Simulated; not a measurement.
Mean bond length (Å) of eight compounds of closed-shell metals: PBE-D3(BJ) beside B3LYP-D3(BJ), computed with an electronic-structure code for isolated molecules in the bases named; differences from unrounded values. The eight are the first of their class met in an unordered collection, after screening for sound electronic states; none was chosen by its value. Each level has its own optimised geometry.

```csv
molecule,basis,B3LYP-D3(BJ),PBE-D3(BJ),difference
"BeCl₂, SMILES [Cl][Be][Cl]",def2-TZVP,1.804,1.809,0.005
"Al(H)(OH)(nPr) (C3H9AlO), SMILES CC[CH2][AlH][OH]",def2-SVP,1.309,1.317,0.008
"GaFClBr, SMILES [F][Ga]([Cl])[Br]",def2-SVP,2.047,___,___
"AlGeH5O2S, SMILES [S]([Al]([OH])[OH])[GeH3]",def2-SVP,1.597,___,___
"AlClH4O3Si, SMILES [OH][Al]([OH])[O][SiH2]Cl",def2-SVP,1.523,1.546,0.023
"Al(F)(Me)(NHMe) (C2H7AlFN), SMILES C[NH][Al]([CH3])[F]",def2-SVP,1.317,___,___
"Al(F)2(Cl)(NH3) (AlClF2H3N), SMILES N.[F][Al]([F])[Cl] (of its parts, which are bonded in the computed structure), neutral, multiplicity 1",def2-SVP,1.507,1.516,0.009
"Al(F)(NCO)(OMe) (C2H3AlFNO2), SMILES [F][Al]([O]C)[N]=C=O",def2-SVP,1.353,1.363,0.010
```

Task: Some entries are withheld; supply them. (The exact figures need the calculation; the answer reports its results.)

Result: 
- AlGeH5O2S, SMILES [S]([Al]([OH])[OH])[GeH3], PBE-D3(BJ): 1.607
- AlGeH5O2S, SMILES [S]([Al]([OH])[OH])[GeH3], difference: 0.010
- Al(F)(Me)(NHMe) (C2H7AlFN), SMILES C[NH][Al]([CH3])[F], PBE-D3(BJ): 1.324
- Al(F)(Me)(NHMe) (C2H7AlFN), SMILES C[NH][Al]([CH3])[F], difference: 0.008
- GaFClBr, SMILES [F][Ga]([Cl])[Br], PBE-D3(BJ): 2.053
- GaFClBr, SMILES [F][Ga]([Cl])[Br], difference: 0.006

PBE-D3(BJ) lies below B3LYP-D3(BJ) in 0 and above it in 8 of the eight; the mean signed difference is 0.010 and the largest 0.023 Å.
